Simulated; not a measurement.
Compare A (`C[C@@H]1C[Si@@H]1F`) with its isomer B (`C=C(C)[SiH2]F`).

Gas-phase electronic energies from the program, PBE0-D4/def2-TZVP geometries. CCSD(T)/CBS is the MP2 limit (def2-TZVPP, def2-QZVPP) plus CCSD(T) − MP2 in def2-TZVPP, frozen cores. DFT in def2-TZVPP. B3LYP here is the variant with VWN-RPA as its local correlation; programs differ in this. Each species was taken in one conformer, which may not be the lowest.

Question: Which isomer does CCSD(T)/CBS put lower? Give the gap. (An estimate is asked.)

Answer: Computed: B, by 55.9 kJ/mol.

Question: Give E(B) − E(A) in kJ/mol with r2SCAN-D4, PBE0-D4, PBE-D4, HF/def2-TZVPP, B3LYP-D4, ωB97M-V, B2PLYP. (Best estimate.)

Answer: Computed: r2SCAN-D4 -44.6, PBE0-D4 -39.2, PBE-D4 -40.6, HF/def2-TZVPP -83.9, B3LYP-D4 -62.7, ωB97M-V -48.5, B2PLYP -59.4. None reverses the order clearly.

Largest T1 diagnostic: 0.011.

In def2-TZVPP, CCSD(T) changes the Hartree–Fock value by +26.5 kJ/mol (the triples alone add +0.9 kJ/mol) and MP2 changes it by +35.0 kJ/mol.

Wall-clock times of runs on species here (12 atoms): PBE-D4/def2-TZVPP single point (2 runs), 2.1 to 2.6 s each; PBE0-D4/def2-TZVP vibrational analysis, 4.6 min. They ran on 4 threads of Arm Neoverse V1 or Arm Neoverse V2. The hosts were shared with other jobs. The program was a development build.
